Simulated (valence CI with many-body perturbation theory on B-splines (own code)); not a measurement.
Cm LXV: electric-dipole lines

Method: relativistic CI+MBPT: four valence electrons over a frozen Dirac-Fock core [Ar] 3d10, a basis of 11 s, 11 p, 10 d, 8 f, 5 g, 2 h functions for each j, with the one-electron correlation potential Σ1 (screened to all orders), the two-electron term Σ2, the three-electron term Σ3, Breit, model QED; selected single and double excitations, second order for the rest, scaled by the run's own slope (own B-spline code, finite nucleus).

The last digits are not significant, and no measured levels were compared; by estimate large intervals hold to a few tenths of a per cent, small ones and those within an open d or f shell to about a per cent. Among the levels kept, up to 560 cm⁻¹ of a level comes from second order outside the variational space, and about a tenth of that is noise between levels of different J, which matters for small intervals.

Lines 1 to 50 of 578 in falling wavelength, among levels below 119.27 Ry, chosen from the strongest by gf and those to the six lowest levels. Wavelengths and rates use the calculated energies. Electric multipoles are in the length gauge, E1 and E2 with the static RPA response of the core. Weak lines are less certain than strong ones. Lines between different terms over intervals too small for the method are left out, as are lines whose strength nearly cancels. Where a level lies close to another of its J and parity, the split of strength between their lines is uncertain. The highest levels of a list are the least certain.

Levels are named by their leading jj configuration (3d3/2^4 stands for four electrons in 3d with j = 3/2), which in mixed levels can hold well under half, so a name can repeat and another be missing. Letters in brackets count levels of one name in rising energy.

```
λ vac (nm)                           Upper                           Lower   A (s⁻¹)  S (a.u.)
     9.544          (4s 4p1/2 4d3/2^2) J=3              (4s^2 4d3/2^2) J=2  1.90e+10  5.71e-02
     8.897      (4s 4p1/2 4p3/2 4d3/2) J=4          (4s^2 4p3/2 4d3/2) J=3  2.40e+10  7.52e-02
     8.840      (4s 4p1/2 4d3/2 4d5/2) J=5          (4s^2 4d3/2 4d5/2) J=4  2.74e+10  1.03e-01
     8.557  (4s 4p1/2 4p3/2 4f5/2) J=4 [b]          (4s^2 4p3/2 4f5/2) J=3  1.57e+10  4.37e-02
     8.521      (4s 4p1/2 4p3/2 4f5/2) J=5          (4s^2 4p3/2 4f5/2) J=4  2.63e+10  8.83e-02
     8.297          (4s 4p1/2 4d5/2^2) J=5              (4s^2 4d5/2^2) J=4  3.67e+10  1.14e-01
     8.274  (4s 4p1/2 4d3/2 4d5/2) J=3 [b]          (4s^2 4d3/2 4d5/2) J=3  1.96e+10  3.84e-02
     8.232      (4s 4p1/2 4p3/2 4f7/2) J=6          (4s^2 4p3/2 4f7/2) J=5  4.04e+10  1.45e-01
     8.159      (4s 4p1/2 4p3/2 4d5/2) J=5          (4s^2 4p3/2 4d5/2) J=4  3.42e+10  1.01e-01
     8.124  (4s 4p1/2 4p3/2 4f7/2) J=5 [b]          (4s^2 4p3/2 4f7/2) J=4  3.54e+10  1.03e-01
     8.082          (4s 4p1/2^2 4p3/2) J=2          (4s^2 4p1/2 4p3/2) J=2  2.84e+10  3.70e-02
     8.077      (4s 4p1/2 4d5/2^2) J=3 [a]              (4s^2 4d5/2^2) J=2  3.98e+10  7.25e-02
     8.022  (4s 4p1/2 4p3/2 4f5/2) J=4 [a]          (4s^2 4d3/2 4d5/2) J=4  1.81e+10  4.15e-02
     8.009       (4p1/2^2 4p3/2 4d5/2) J=4  (4s 4p1/2 4p3/2 4d5/2) J=3 [c]  2.47e+10  5.63e-02
     7.998  (4s 4p1/2 4p3/2 4d5/2) J=4 [c]          (4s^2 4p3/2 4d5/2) J=3  2.35e+10  5.35e-02
     7.989          (4s 4p1/2 4p3/2^2) J=3              (4s^2 4p3/2^2) J=2  2.98e+10  5.24e-02
     7.989  (4s 4p1/2 4p3/2 4f7/2) J=4 [b]          (4s^2 4p3/2 4f7/2) J=3  2.39e+10  5.41e-02
     7.985          (4s 4p1/2^2 4f5/2) J=3          (4s^2 4p1/2 4f5/2) J=2  4.34e+10  7.63e-02
     7.963       (4p1/2^2 4p3/2 4d5/2) J=3  (4s 4p1/2 4p3/2 4d5/2) J=2 [d]  2.85e+10  4.97e-02
     7.962          (4s 4p1/2^2 4d5/2) J=3          (4s^2 4p1/2 4d5/2) J=3  2.95e+10  5.14e-02
     7.880          (4s 4p1/2^2 4d5/2) J=3          (4s^2 4p1/2 4d5/2) J=2  4.10e+10  6.94e-02
     7.869  (4s 4p1/2 4p3/2 4f5/2) J=3 [b]          (4s^2 4p3/2 4f5/2) J=3  2.35e+10  3.96e-02
     7.857  (4s 4p1/2 4p3/2 4f7/2) J=3 [b]          (4s^2 4p3/2 4f7/2) J=3  2.21e+10  3.70e-02
     7.827       (4p1/2^2 4p3/2 4d5/2) J=3  (4s 4p1/2 4p3/2 4d5/2) J=3 [d]  3.28e+10  5.43e-02
     7.810          (4s 4p1/2^2 4f7/2) J=4          (4s^2 4p1/2 4f7/2) J=4  3.35e+10  7.10e-02
     7.805  (4s 4p1/2 4p3/2 4d5/2) J=3 [b]          (4s^2 4p3/2 4d5/2) J=2  2.38e+10  3.91e-02
     7.798  (4s 4p1/2 4p3/2 4d3/2) J=3 [c]          (4s^2 4p3/2 4d3/2) J=3  4.25e+10  6.96e-02
     7.789          (4s 4p1/2^2 4f7/2) J=4          (4s^2 4p1/2 4f7/2) J=3  5.72e+10  1.20e-01
     7.776          (4s 4p1/2^2 4p3/2) J=2          (4s^2 4p1/2 4p3/2) J=1  3.18e+10  3.69e-02
     7.762  (4s 4p1/2 4p3/2 4f5/2) J=4 [d]          (4s^2 4p3/2 4f5/2) J=4  3.27e+10  6.80e-02
     7.736      (4s 4p1/2 4d5/2^2) J=2 [b]              (4s^2 4d5/2^2) J=2  4.27e+10  4.88e-02
     7.689          (4s 4p1/2^2 4d3/2) J=1          (4s^2 4p1/2 4d3/2) J=2  6.51e+10  4.38e-02
     7.684       (4p1/2^2 4p3/2 4d5/2) J=4  (4s 4p1/2 4p3/2 4d5/2) J=4 [b]  2.03e+10  4.10e-02
     7.668          (4s^2 4d3/2 4f5/2) J=4              (4s^2 4d5/2^2) J=4  1.86e+10  3.72e-02
     7.665       (4p1/2^2 4p3/2 4d3/2) J=2  (4s 4p1/2 4p3/2 4d3/2) J=2 [b]  3.62e+10  4.03e-02
     7.652  (4s 4p1/2 4p3/2 4d5/2) J=2 [c]          (4s^2 4p3/2 4d5/2) J=1  4.27e+10  4.72e-02
     7.630          (4s 4p1/2^2 4f5/2) J=2          (4s^2 4p1/2 4f5/2) J=3  6.65e+10  7.29e-02
     7.619       (4p1/2^2 4p3/2 4d3/2) J=3  (4s 4p1/2 4p3/2 4d3/2) J=3 [c]  5.30e+10  8.10e-02
     7.602      (4s 4p1/2 4d5/2^2) J=4 [b]              (4s^2 4d5/2^2) J=4  2.03e+10  3.96e-02
     7.592  (4s 4p1/2 4p3/2 4d5/2) J=2 [b]          (4s^2 4p3/2 4d5/2) J=2  3.46e+10  3.73e-02
     7.554          (4s 4p1/2^2 4f7/2) J=3          (4s^2 4p1/2 4f7/2) J=4  6.60e+10  9.82e-02
     7.534          (4s 4p1/2^2 4f5/2) J=3          (4s^2 4p1/2 4f5/2) J=3  3.98e+10  5.88e-02
     7.501              (4s^2 4p3/2^2) J=2          (4s^2 4p1/2 4d3/2) J=2  3.14e+09  3.27e-03
     7.498      (4s 4p1/2 4d5/2^2) J=3 [b]              (4s^2 4d5/2^2) J=4  5.29e+10  7.70e-02
     7.462       (4p1/2^2 4p3/2 4d5/2) J=1  (4s 4p1/2 4p3/2 4d5/2) J=2 [c]  7.79e+10  4.79e-02
     7.447  (4s 4p1/2 4p3/2 4f7/2) J=3 [d]          (4s^2 4p3/2 4f7/2) J=2  5.62e+10  8.02e-02
     7.436       (4p1/2^2 4p3/2 4d5/2) J=2  (4s 4p1/2 4p3/2 4d5/2) J=2 [b]  4.16e+10  4.22e-02
     7.411          (4s 4p1/2^2 4d3/2) J=2          (4s^2 4p1/2 4d3/2) J=2  4.39e+10  4.41e-02
     7.402          (4s 4p1/2^2 4d5/2) J=2          (4s^2 4p1/2 4d5/2) J=3  7.15e+10  7.16e-02
     7.397  (4s 4p1/2 4d3/2 4d5/2) J=3 [d]          (4s^2 4d3/2 4d5/2) J=4  2.96e+10  4.13e-02
```

Cost: the run behind this took 86 s on one thread of AMD EPYC 9R45 (Zen 5). The host was shared with other jobs, which can slow a run.
